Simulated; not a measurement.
Values are calculated unless marked as measured or tabulated.
Bk IV, configuration [Rn] 5f8.

Code: a radial shooting solver on a logarithmic mesh with Libxc functionals. Model: scalar-relativistic Kohn-Sham, PBE, spin-unpolarised, spherical densities, finite nucleus; Fermi nuclear charge, rms radius 5.82 fm (estimated from 0.836 A^(1/3) + 0.57 fm).

Energy parts (eV):
| part | energy |
|---|---|
| total | -872030.46 |
| kinetic | 1048709.64 |
| electron-nucleus | -2226084.77 |
| Hartree | 319464.78 |
| exchange-correlation | -14120.11 |

Orbitals (lengths in bohr, moments of r in powers of bohr; <r^-3> diverges for s and p1/2):
| orbital | occ. | eigenvalue (eV) | <r^4> | <r^2> | <r^-3> | <r> |
|---|---|---|---|---|---|---|
| 1s | 2 | -132087.6 | 1.471e-07 | 0.0002247 | - | 0.01260 |
| 2s | 2 | -25236.51 | 0.00001960 | 0.003333 | - | 0.05285 |
| 2p | 6 | -20570.09 | 0.00001887 | 0.003069 | 59690 | 0.04999 |
| 3s | 2 | -6501.115 | 0.0006891 | 0.02136 | - | 0.1365 |
| 3p | 6 | -5221.358 | 0.0008568 | 0.02340 | 14780 | 0.1419 |
| 3d | 10 | -4197.667 | 0.0006666 | 0.01958 | 1561 | 0.1295 |
| 4s | 2 | -1728.046 | 0.01354 | 0.09742 | - | 0.2939 |
| 4p | 6 | -1310.745 | 0.01931 | 0.1153 | 3998 | 0.3188 |
| 4d | 10 | -921.1628 | 0.02388 | 0.1250 | 389.0 | 0.3298 |
| 4f | 14 | -519.7528 | 0.02525 | 0.1202 | 88.89 | 0.3214 |
| 5s | 2 | -414.2817 | 0.2277 | 0.4038 | - | 0.6012 |
| 5p | 6 | -281.8796 | 0.3809 | 0.5176 | 1004 | 0.6792 |
| 5d | 10 | -150.7227 | 0.7448 | 0.7040 | 81.47 | 0.7876 |
| 5f | 8 | -31.8157 | 5.315 | 1.625 | 9.501 | 1.159 |
| 6s | 2 | -82.2446 | 5.296 | 1.926 | - | 1.314 |
| 6p | 6 | -50.5631 | 12.84 | 2.953 | 162.0 | 1.623 |

The highest occupied level is 5f at -31.816 eV. Summed over all electrons, <r^2> = 49.75 bohr^2, which gives a Langevin (diamagnetic) susceptibility term of -39.4 x 10^-6 cm^3/mol. The electron density at the nucleus is 1.055e+07 e/bohr^3 (large components only).

Time and hardware: the calculation behind this needed 0.21 s of wall time on one thread (processor not recorded).
